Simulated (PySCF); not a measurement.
One of the candidates below gave these computed data.

All candidates are C6H10O.

| technique | computed result |
| --- | --- |
| 13C NMR | chemical shifts (computed TMS as zero) by class: 163.2 (1 C), 107.4 (1 C), 55.6 (1 C), 9.5 (2 C), 9.1 (1 C) ppm [GIAO PBE0/pcSseg-1] |
| UV, first state | lowest singlet excitation: 6.18 eV (201 nm, f = 0.067) [TDDFT PBE0/def2-SVPD] |
| 1H NMR | chemical shifts (computed TMS as zero) by class: 6.96 (1 H), 4.64 (1 H), 3.60 (3 H), 1.47 (1 H), 0.60 (2 H), 0.16 (2 H) ppm [GIAO PBE0/pcSseg-1] |
| Triplet | lowest triplet excitation (Tamm–Dancoff): 4.20 eV [TDA PBE0/def2-SVPD] |
| Dipole | 0.93 D [PBE0/def2-SVPD] |
| Rotational structure | rotational constants A, B, C: 8.175, 1.210, 1.132 GHz [GFN2-xTB] |
| Polarisability | 75.7 au [PBE0/def2-SVPD] |

The electronic properties come from PySCF, for the isolated species, density fitting. Levels stand in brackets. The structure is a single GFN2-xTB conformer in the gas phase; no vibrational or solvent corrections. Each NMR value is the plain mean over a class of atoms that symmetry, rotation or inversion makes alike.

Question: Which candidate is it?
A. `CO/C=C/C1CC1`
B. `C=C1CC(CO)C1`
C. `CCC1=CCCO1`

Answer: A. It is `CO/C=C/C1CC1`. Numbering: `[CH3:1][O:2]/[CH:3]=[CH:4]/[CH:5]1[CH2:6][CH2:7]1`. Its formula, C6H10O, gives 2 degrees of unsaturation: 1 ring and 1 π bond in the structure found. 6 carbons fall into 5 classes; from least to most shielded: vinylic carbon bearing oxygen [C3] (163.2 ppm), alkene CH carbon [C4] (107.4 ppm), methoxy carbon [C1] (55.6 ppm), three-membered-ring carbon [C6/C7] (9.5 ppm, 2 C, up to 5.0 ppm apart in this geometry), allylic carbon [C5] (9.1 ppm). Hydrogen classes from least to most shielded: 1 H on a vinylic carbon bearing oxygen, C3 (6.96 ppm), 1 H on an alkene CH carbon, C4 (4.64 ppm), 3 H on a methoxy carbon, C1 (3.60 ppm, a mean of values up to 0.7 ppm apart in this geometry), 1 H on an allylic carbon, C5 (1.47 ppm), 2 H on 2 three-membered-ring carbons, C6/C7 (0.60 ppm), 2 H on 2 three-membered-ring carbons, C6/C7 (0.16 ppm). The optimised geometry has point group C1 and is an asymmetric top.

The others, at the same levels:
- `C=C1CC(CO)C1` fails: its computed 13C shifts are 153.4 (1 C), 116.1 (1 C), 74.3 (1 C), 34.6 (2 C), 32.6 (1 C) ppm, 1H shifts are 5.30 (2 H), 3.80 (2 H), 2.88 (2 H), 2.41 (1 H), 2.26 (2 H), 0.46 (1 H) ppm and rotational constant A is 7.594 GHz (against 8.175 GHz).
- `CCC1=CCCO1` fails: it has 6 carbon classes against 5; its computed 13C shifts are 170.6 (1 C), 96.2 (1 C), 71.4 (1 C), 35.0 (1 C), 26.4 (1 C), 17.2 (1 C) ppm, 1H shifts are 4.63 (1 H), 4.53 (2 H), 2.88 (2 H), 2.11 (2 H), 1.12 (3 H) ppm and rotational constant A is 5.925 GHz (against 8.175 GHz).

Each candidate is one conformer, not necessarily the lowest. The conformers computed, where there is a choice (atom-mapped SMILES and torsion angles):
- `[CH3:1][O:2]/[CH:3]=[CH:4]/[CH:5]1[CH2:6][CH2:7]1`: C1–O2–C3–C4 0°, C3–C4–C5–C6 71°
- `[CH2:1]=[C:2]1[CH2:3][CH:4]([CH2:5][OH:6])[CH2:7]1`: C3–C4–C5–O6 -78°, H–O6–C5–C4 55°
- `[CH3:1][CH2:2][C:3]1=[CH:4][CH2:5][CH2:6][O:7]1`: C1–C2–C3–C4 98°

Wall-clock times with 17 atoms in the input: PBE0/pcSseg-1 NMR shielding (3 runs), 21 to 32 s each; TDDFT PBE0/def2-SVPD, 54 s. They ran on one thread of various Arm Neoverse and Intel Xeon processors. Each time covers all that its run computed. The hosts were shared with other jobs, which can slow a run.
